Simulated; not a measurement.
The gradient vanishes at this geometry of NbH3 (point group C2v).

```xyz
4

Nb    -0.0058    -0.0105     0.0042
H      1.7649     0.0643     0.0075
H     -0.8884     1.5263     0.0096
H     -0.8706    -1.5801    -0.0214
```
Charge 0, spin multiplicity 1.

Minimum or saddle, according to CCSD(T)/def2-TZVP with def2 ECPs, unrestricted, no frozen orbitals?

Minimum. Modes (cm⁻¹): 225, 613, 721, 1658, 1779, 1810. At this level the state lies 3.67 kcal/mol above the end found at multiplicity 3. With <S²> = 1.00 for the reference, this M_S = 0 solution mixes singlet and triplet and is not a pure singlet. Frozen orbitals beyond the core potentials: 0. Spin–orbit coupling is left out, which matters for heavy atoms.
